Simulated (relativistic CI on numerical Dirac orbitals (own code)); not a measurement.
# No⁴²⁺: computed level list

Calculated at this level of theory: Dirac-Coulomb-Breit CI, KLI orbitals optimised for each configuration, model QED (radiative potential, 1s self-energy scaled to tabulated hydrogen-like ionisation energies), unscaled Slater integrals (own radial code, finite nucleus).

CI space (outside the closed core [Ar] 3d10 4s2): 4p6 4d10 4f14, 4p6 4d10 4f13 5s, 4p6 4d10 4f12 5s2, 4p6 4d10 4f13 5p, 4p6 4d10 4f12 5s 5p, 4p6 4d10 4f13 5d, 4p6 4d10 4f12 5p2, 4p6 4d10 4f12 5s 5d, 4p6 4d9 4f14 5s, 4p6 4d9 4f13 5s2, 4p6 4d10 4f13 5f, 4p6 4d10 4f12 5p 5d, 4p6 4d9 4f13 5s 5p, 4p6 4d9 4f14 5p, 4p6 4d10 4f13 6s, 4p6 4d10 4f12 5d2, 4p6 4d10 4f13 5g, 4p6 4d9 4f13 5p2, 4p6 4d9 4f13 5s 5d, 4p6 4d10 4f13 6p, 4p6 4d8 4f14 5s2, 4p6 4d9 4f14 5d, 4p5 4d10 4f13 5s2, 4p6 4d10 4f13 6d, 4p6 4d9 4f13 5p 5d, 4p5 4d10 4f14 5s, 4p6 4d8 4f14 5s 5p, 4p6 4d10 4f13 6f, 4p5 4d10 4f13 5s 5p, 4p6 4d9 4f14 5f, 4p6 4d10 4f13 7s, 4p6 4d9 4f13 5d2, 4p6 4d8 4f14 5p2, 4p6 4d10 4f13 7p, 4p6 4d8 4f14 5s 5d, 4p5 4d10 4f14 5p. Levels of other configurations are missing.

```csv
No.,Configuration,Term,J,E (eV),%,Next component (%),Lifetime (s)
1,4p6 4d10 4f14,1S,0,0.000,100,,
2,4p6 4d10 4f13 5s,3F°,4,286.068,100,,
3,4p6 4d10 4f13 5s,1F°,3,287.115,53,47 3F°,
4,4p6 4d10 4f13 5s,3F°,2,307.893,100,,1.26e-05
5,4p6 4d10 4f13 5s,3F°,3,308.776,53,47 1F°,
6,4p6 4d10 4f13 5p,3D,3,376.999,57,28 3F,1.57e-11
7,4p6 4d10 4f13 5p,3G,4,377.763,42,33 1G,1.53e-11
8,4p6 4d10 4f13 5p,3G,3,398.975,75,18 1F,1.55e-11
9,4p6 4d10 4f13 5p,3F,2,400.518,43,33 1D,1.49e-11
10,4p6 4d10 4f13 5p,3G,5,527.721,100,,8.06e-13
11,4p6 4d10 4f13 5p,1D,2,528.015,53,44 3D,8.58e-13
12,4p6 4d10 4f13 5p,1F,3,529.766,43,39 3D,8.12e-13
13,4p6 4d10 4f13 5p,3F,4,531.646,72,24 1G,7.75e-13
14,4p6 4d10 4f13 5p,3D,1,547.656,100,,8.59e-13
15,4p6 4d10 4f13 5p,3G,4,550.415,54,42 1G,8.04e-13
16,4p6 4d10 4f13 5p,3F,2,551.687,55,32 3D,8.02e-13
17,4p6 4d10 4f13 5p,3F,3,553.185,49,26 1F,7.78e-13
18,4p6 4d10 4f12 5s2,3H,6,582.755,93,6 1I,
19,4p6 4d10 4f12 5s2,3F,4,584.530,60,36 1G,2.80e-08
20,4p6 4d10 4f12 5s2,1D,2,591.371,53,26 3P,3.49e-08
21,4p6 4d10 4f12 5s2,3P,0,602.478,60,39 1S,
22,4p6 4d10 4f12 5s2,3H,5,603.812,99,,6.68e-06
23,4p6 4d10 4f12 5s2,1G,4,606.056,37,36 3F,5.85e-08
24,4p6 4d10 4f12 5s2,3F,3,606.667,99,,1.15e-07
25,4p6 4d10 4f12 5s2,3P,2,612.765,57,40 3F,2.14e-07
26,4p6 4d10 4f12 5s2,1I,6,614.441,93,6 3H,
27,4p6 4d10 4f12 5s2,3P,1,616.937,99,,
28,4p6 4d10 4f12 5s2,3H,4,626.808,69,27 1G,9.76e-08
29,4p6 4d10 4f12 5s2,1D,2,632.831,45,39 3F,3.72e-07
30,4p6 4d10 4f12 5s2,1S,0,647.453,60,39 3P,
31,4p6 4d10 4f12 5s 5p,5G°,6,663.329,39,20 5H°,9.95e-10
32,4p6 4d10 4f13 5d,3P°,2,664.475,64,28 3D°,4.91e-13
33,4p6 4d10 4f12 5s 5p,3G°,4,665.298,22,20 5D°,2.14e-09
34,4p6 4d10 4f13 5d,3H°,5,667.126,50,40 1H°,4.43e-13
35,4p6 4d10 4f13 5d,3F°,3,668.827,42,39 3D°,4.50e-13
36,4p6 4d10 4f12 5s 5p,3I°,7,669.796,45,27 5H°,3.61e-11
37,4p6 4d10 4f13 5d,3G°,4,670.058,45,25 3F°,4.32e-13
38,4p6 4d10 4f12 5s 5p,3H°,6,670.251,25,25 3I°,3.91e-11
39,4p6 4d10 4f12 5s 5p,3G°,5,670.516,39,22 3H°,3.19e-11
40,4p6 4d10 4f12 5s 5p,3G°,5,671.673,38,17 5F°,3.59e-11
41,4p6 4d10 4f12 5s 5p,3F°,3,672.015,24,23 3D°,3.60e-11
42,4p6 4d10 4f12 5s 5p,3F°,4,672.015,25,20 1G°,3.60e-11
43,4p6 4d10 4f12 5s 5p,3D°,2,672.258,27,26 3F°,1.00e-08
44,4p6 4d10 4f12 5s 5p,3D°,1,678.414,42,19 3P°,3.33e-11
45,4p6 4d10 4f12 5s 5p,3F°,3,678.671,27,26 3D°,3.63e-11
46,4p6 4d10 4f12 5s 5p,3F°,2,678.773,25,21 1D°,3.40e-11
47,4p6 4d10 4f12 5s 5p,3P°,0,683.363,58,37 5D°,3.14e-08
48,4p6 4d10 4f12 5s 5p,5I°,5,684.952,28,20 5H°,1.40e-09
49,4p6 4d10 4f12 5s 5p,3G°,4,686.851,24,14 3H°,3.94e-10
50,4p6 4d10 4f12 5s 5p,5G°,3,687.546,28,24 5F°,6.11e-10
51,4p6 4d10 4f13 5d,3H°,4,688.687,86,11 1G°,4.42e-13
52,4p6 4d10 4f13 5d,3P°,1,688.727,41,38 3D°,5.24e-13
53,4p6 4d10 4f12 5s 5p,3P°,1,689.887,33,19 5D°,1.91e-12
54,4p6 4d10 4f13 5d,3F°,2,689.986,58,25 1D°,4.55e-13
55,4p6 4d10 4f12 5s 5p,5I°,6,691.158,31,28 3I°,3.42e-11
56,4p6 4d10 4f12 5s 5p,3H°,5,691.372,26,21 3I°,3.36e-11
57,4p6 4d10 4f12 5s 5p,3G°,4,692.251,27,20 3H°,2.80e-11
58,4p6 4d10 4f13 5d,3G°,3,692.405,70,20 1F°,4.39e-13
59,4p6 4d10 4f12 5s 5p,5F°,2,692.599,24,21 3D°,7.10e-11
60,4p6 4d10 4f12 5s 5p,3G°,5,693.640,28,21 3H°,3.18e-11
61,4p6 4d10 4f12 5s 5p,3F°,4,693.728,20,20 1G°,3.24e-11
62,4p6 4d10 4f13 5d,3H°,6,693.841,97,1 4p6 4d10 4f12 5s 5p 3H°,1.73e-12
63,4p6 4d10 4f12 5s 5p,3G°,3,694.234,25,25 3F°,2.00e-11
64,4p6 4d10 4f13 5d,1D°,2,694.306,54,20 3P°,1.84e-12
65,4p6 4d10 4f12 5s 5p,5G°,4,694.394,30,24 3F°,2.52e-11
66,4p6 4d10 4f12 5s 5p,3G°,3,694.612,28,18 3F°,2.46e-11
67,4p6 4d10 4f12 5s 5p,3K°,6,695.824,40,29 3I°,6.17e-11
68,4p6 4d10 4f12 5s 5p,3F°,2,695.950,26,19 3D°,1.14e-11
69,4p6 4d10 4f12 5s 5p,5D°,1,697.175,40,30 5P°,2.29e-11
70,4p6 4d10 4f13 5d,1F°,3,697.242,46,44 3D°,1.66e-12
```

Energies count from the lowest computed level; ° marks odd parity; lifetimes are radiative, by E1, M1, E2, M2 decay to levels of this space only; some are left blank where a channel outside the calculation adds to the decay or the decay crosses a small, uncertain gap.

The mean weight of the leading LS term, summed over parents, in these 70 levels is 52 %, and that of the leading jj configuration (from the same eigenvectors) 97 %, so jj coupling describes them better and the LS labels are nominal.

At this charge energies of transitions that change n are usually good to better than 1 %, and those within a shell (Δn = 0) to a few per cent.

LS names give the leading component of a level, which can be under half, so a name can repeat, a term be missing and a line seem to break the LS rules.

The run behind this took 8.3 s of wall time on one thread (processor not recorded).
